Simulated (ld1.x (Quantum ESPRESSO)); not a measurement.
# Pseudopotential generation for germanium: PAW, LDA (PZ), scalar-relativistic.

ld1.x (Quantum ESPRESSO) 7.5 was run on this input:

```
&input
   title='Ge', zed=32., rel=1, dft='PZ', iswitch=3,
   config='[Ar] 3d10 4s2 4p2',
   nld=3, rlderiv=1.55, eminld=-14.0, emaxld=5.0, deld=0.04
 /
 &inputp
   pseudotype=3, lpaw=.true., tm=.true., lloc=-1, rcloc=0.80,
   nlcc=.true., new_core_ps=.true.,
   which_augfun='PSQ', rmatch_augfun_nc=.true.,
   file_pseudopw='Ge.UPF', file_wfcaegen='ae.wfc', file_wfcncgen='nc.wfc', file_beta='beta', file_chi='chi', file_wfcusgen='us.wfc'
 /
6
3S  1  0   2.00   0.00  0.85  0.95  0.0
4S  2  0   2.00   0.00  0.85  0.95  0.0
3P  2  1   6.00   0.00  1.20  1.35  0.0
4P  3  1   2.00   0.00  1.20  1.35  0.0
3D  3  2  10.00   0.00  1.20  1.40  0.0
3D  3  2   0.00   0.45  1.20  1.40  0.0
 &test
   configts(1)='3s2 3p6 3d10 4s2 4p2'
 /
```

Command:

```bash
ld1.x < Ge.in > Ge.out
```

Resulting log (shortened: banner, matrices, multipoles, cross overlaps and the repeated all-electron block are left out):

```
Program LD1 v.7.5
     --------------------------- All-electron run ----------------------------

     Ge
     scalar relativistic calculation

     atomic number is 32.00
     dft =PZ   lsd =0 sic =0 latt =0  beta=0.20 tr2=1.0E-14
     Exchange-correlation= PZ
                           (   1   1   0   0   0   0   0)
     mesh =1207 r(mesh) = 100.41023 a.u. xmin = -7.00 dx = 0.01250
     1 Ry =  13.60569312 eV, c = 137.03599908

     n l     nl                  e(Ry)          e(Ha)          e(eV)
     1 0     1S 1( 2.00)      -804.1611      -402.0806    -10941.1695
     2 0     2S 1( 2.00)      -100.6529       -50.3264     -1369.4521
     2 1     2P 1( 6.00)       -88.0558       -44.0279     -1198.0608
     3 0     3S 1( 2.00)       -12.3282        -6.1641      -167.7335
     3 1     3P 1( 6.00)        -8.4803        -4.2401      -115.3798
     3 2     3D 1(10.00)        -2.1721        -1.0861       -29.5534
     4 0     4S 1( 2.00)        -0.8783        -0.4391       -11.9492
     4 1     4P 1( 2.00)        -0.2978        -0.1489        -4.0524

     final scf error:  4.7E-15 reached in  30 iterations

     Etot =   -4191.792465 Ry,   -2095.896232 Ha,  -57032.241908 eV

     Ekin =    4266.124265 Ry,    2133.062132 Ha,   58043.577571 eV
     Encl =  -10108.779457 Ry,   -5054.389729 Ha, -137536.951145 eV
     Eh   =    1803.889143 Ry,     901.944572 Ha,   24543.162109 eV
     Exc  =    -153.026415 Ry,     -76.513207 Ha,   -2082.030442 eV

     normalization and overlap integrals

     s(1S/1S) =  1.000000  <r> =   0.0471  <r2> =    0.0030  r(max) =   0.0309
     s(2S/2S) =  1.000000  <r> =   0.2104  <r2> =    0.0522  r(max) =   0.1754
     s(2P/2P) =  1.000000  <r> =   0.1839  <r2> =    0.0414  r(max) =   0.1418
     s(3S/3S) =  1.000000  <r> =   0.6254  <r2> =    0.4515  r(max) =   0.5402
     s(3P/3P) =  1.000000  <r> =   0.6478  <r2> =    0.4946  r(max) =   0.5402
     s(3D/3D) =  1.000000  <r> =   0.7371  <r2> =    0.6985  r(max) =   0.5012
     s(4S/4S) =  1.000000  <r> =   2.1065  <r2> =    5.1396  r(max) =   1.7277
     s(4P/4P) =  1.000000  <r> =   2.8791  <r2> =    9.9061  r(max) =   2.1908

     ------------------------ End of All-electron run ------------------------

     --------------------- Generating PAW atomic setup --------------------

      Generating local potential from pseudized AE potential:
      Matching radius rcloc =   0.8000

      Local pseudo, rcloc= 0.806 Estimated cut-off energy=    37.83 Ry

      Computing core charge for nlcc:

       r > 0.28 : true rho core
      Core charge pseudized with two Bessel functions
      Integrated core pseudo-charge :   7.86
      Wfc-us  3S rcutus= 0.960  Estimated cut-off energy=    57.70 Ry
      Wfc-us  4S rcutus= 0.960  Estimated cut-off energy=   115.60 Ry
      Wfc-us  3P rcutus= 1.362  Estimated cut-off energy=    47.26 Ry
      Wfc-us  4P rcutus= 1.362  Estimated cut-off energy=    36.46 Ry
      Wfc-us  3D rcutus= 1.397  Estimated cut-off energy=    61.11 Ry
      Wfc-us  3D rcutus= 1.397  Estimated cut-off energy=   109.58 Ry

     Required augmentation: PSQ   radius:    1.400000

     Q pseudized with Bessel functions
     Expected ecutrho=     496.9968 due to l1=  0   l2=  2

     Estimated PAW energy = -685.939359 Ryd

     ------------------- End of pseudopotential generation -------------------

     Computing logarithmic derivative in   1.55354
     Computing logarithmic derivative in   1.55354
     Computing the partial wave expansion
     R is outside the sphere for l=    0 j= 0.00
     R is outside the sphere for l=    0 j= 0.00
     R is outside the sphere for l=    1 j= 0.00
     R is outside the sphere for l=    1 j= 0.00
     R is outside the sphere for l=    2 j= 0.00
     R is outside the sphere for l=    2 j= 0.00

     ---------------------- Testing the pseudopotential ----------------------

     Ge
     scalar relativistic calculation

     atomic number is 32.00   valence charge is 22.00
     dft = SLA  PZ   NOGX NOGC   lsd =0 sic =0 latt =0  beta=0.20 tr2=1.0E-14
     mesh =1207 r(mesh) = 100.41023 xmin = -7.00 dx = 0.01250

     n l     nl             e AE (Ry)        e PS (Ry)    De AE-PS (Ry)
     1 0     3S   1( 2.00)      -12.32818      -12.32796       -0.00022
     2 1     3P   1( 6.00)       -8.48026       -8.48005       -0.00021
     3 2     3D   1(10.00)       -2.17214       -2.17195       -0.00019
     2 0     4S   1( 2.00)       -0.87825       -0.87822       -0.00004
     3 1     4P   1( 2.00)       -0.29784       -0.29783       -0.00001

     eps = 3.2E-15  iter =  9

     Etot =   -4191.792465 Ry,   -2095.896232 Ha,  -57032.241908 eV
     Etotps =  -685.939276 Ry,    -342.969638 Ha,   -9332.679296 eV

     Ekin =     648.454919 Ry,     324.227460 Ha,    8822.678634 eV
     Encl =   -1685.533146 Ry,    -842.766573 Ha,  -22932.846740 eV
     Ehrt =     504.166168 Ry,     252.083084 Ha,    6859.530163 eV
     Ecxc =    -153.027217 Ry,     -76.513608 Ha,   -2082.041354 eV
     (Ecc =     -51.926684 Ry,     -25.963342 Ha,    -706.498523 eV)

     ---------------------- End of pseudopotential test ----------------------
```

The ghost test of this file was not conclusive. Its overlap operator is not positive definite in a basis up to 400 Ry (lowest eigenvalue d -0.19), so the file is unfit for use: the generalised eigenproblem breaks down once the basis is large enough, and its test numbers describe a broken file.

Generation and configuration tests took about 3.3 s on one core of a shared server CPU.
